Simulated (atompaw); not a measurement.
**Pseudopotential generation for W: PAW (atompaw), PBE, scalar-relativistic.**

- Element: tungsten
- Generator: atompaw 4.2.0.5
- Type: PAW
- Functional: PBE
- Relativity: scalar-relativistic
- Frozen core: [Kr] 4d10
- Valence charge: 28
- Reference configuration: 4f14 5s2 5p6 5d4 6s0 6p0 (charge +2)
- Partial waves: 5s (bound): rc 1.75 bohr; 6s (bound, empty): rc 2.80 bohr; 5p (bound): rc 2.15 bohr; 6p (bound, empty): rc 2.80 bohr; 5d (bound): rc 2.80 bohr; 5d channel at -0.55 Ry: rc 2.80 bohr; 4f (bound): rc 1.15 bohr; 4f channel at -1.3 Ry: rc 1.15 bohr
- Local potential: troulliermartins scheme with l = 4 at 0 Ry, radius 2.80 bohr
- Core correction: smooth core density matched at 1.80 bohr
- Augmentation charge: sinc compensation charge, radius 2.50 bohr; PAW radius 2.80 bohr; waves and projectors: custom polynom vanderbiltortho

All-electron outer shells of the reference configuration (PBE, scalar-relativistic, ld1.x):

```csv
shell,level (eV),outermost node (bohr),outermost maximum (bohr)
4p,-439.78,0.24,0.44
4d,-254.52,0.22,0.45
5s,-95.15,0.53,0.96
5p,-59.30,0.57,1.09
4f,-49.29,–,0.43
5d,-19.88,0.63,1.47
6s,-19.28,1.27,2.48
6p,-12.99,1.51,3.11
```

Estimate the cutoffs (Ry, on a coarse ladder) from which the occupation-weighted sum of valence levels, in a spherical-Bessel basis at the reference potential, stays within 10 and 1 mRy of its value at 400 Ry.

160 Ry and 300 Ry.

What does a ghost test show?

No extra level below or beside the all-electron valence levels (s, p, d, f tested).

Is the overlap operator S = 1 + Σ q|β⟩⟨β| positive definite (Bessel basis up to 400 Ry)?

Yes: its lowest eigenvalue is 0.39 (s channel).

Which valence shell sets the plane-wave cutoff?

4f: its level needs 160 Ry to come within 1 mRy, against 25 Ry for 5s.

Timing: the atompaw run behind this needed 35 s of wall time on one thread (processor not recorded).
